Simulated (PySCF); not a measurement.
**Identify the compound**

An unknown has the formula C5H14OSi2. Its calculated NMR data are:

¹H NMR (400 MHz, computed): δ 5.72 (m, 1H), 5.57 (m, 1H), 4.67 (t, 2H), 3.90 (m, 3H), 3.84 (m, 2H), 1.99 (m, 2H), 1.77 (d, 3H).

¹³C{¹H} NMR (computed): δ 133.7 (CH), 129.8 (CH), 53.9 (CH2), 24.8 (CH2), 22.3 (CH3).

PySCF 2.14.0 with density-fitted response routines calculation with GIAO PBE0/pcSseg-1 shieldings and geometry from GFN2-xTB; non-relativistic Hamiltonian, no solvent model, one conformer, averaged over atoms made equivalent by symmetry, fast rotation or ring inversion.

Scale: ¹H, ¹³C against TMS (reference shieldings calculated alike).

Problem. Which of these isomers gave the spectra?
A. C/C=C/C[SiH2]OC[SiH3]
B. CC(C)/C([SiH3])=C/O[SiH3]
C. C=CC[Si](C)(C)O[SiH3]

Solution. A. 

1. The formula gives 1 degree of unsaturation (no ring in the answer).
2. 5 carbon signals for 5 carbons: no two carbons are equivalent.
3. Carbon types of the structure: 2 × CH, 2 × CH2, 1 × CH3, leaving 5 H on heteroatoms.
4. δC 133.7, 129.8: alkene CH; the olefinic region.
5. δC 22.3: allylic methyl carbon; saturated and bonded to C and H only.
6. δH 5.72, 5.57: hydrogen on an alkene CH; olefinic region.
7. δH 1.99: hydrogen on an allylic sp3 CH2 bonded to Si; allylic position.
8. δH 1.77: hydrogen on an allylic methyl carbon; allylic position.

The others: CC(C)/C([SiH3])=C/O[SiH3] would give 4 carbon signals, not 5; C=CC[Si](C)(C)O[SiH3] would give 4 carbon signals, not 5.

Shifts are as computed. Against solution values, carbons near 30 ppm lie about +3 ppm off and those near 130 ppm about +5 ppm. Of 1211 compounds with measured shifts, 218 miss one by over three times the rms of a fit or turn the order of signals round; such compounds aren't used in these exercises. Multiplicities follow the n + 1 count of equivalent neighbours, as no J values were calculated; m marks all less simple cases, F and P coupling included.

Run times: 3 timed runs behind this (PBE0/pcSseg-1 NMR shielding; inputs of 22 atoms) needed 83 s to 2.4 min of wall time each, on one thread of various Arm Neoverse and Intel Xeon processors. The hosts were shared with other jobs, which can slow a run.
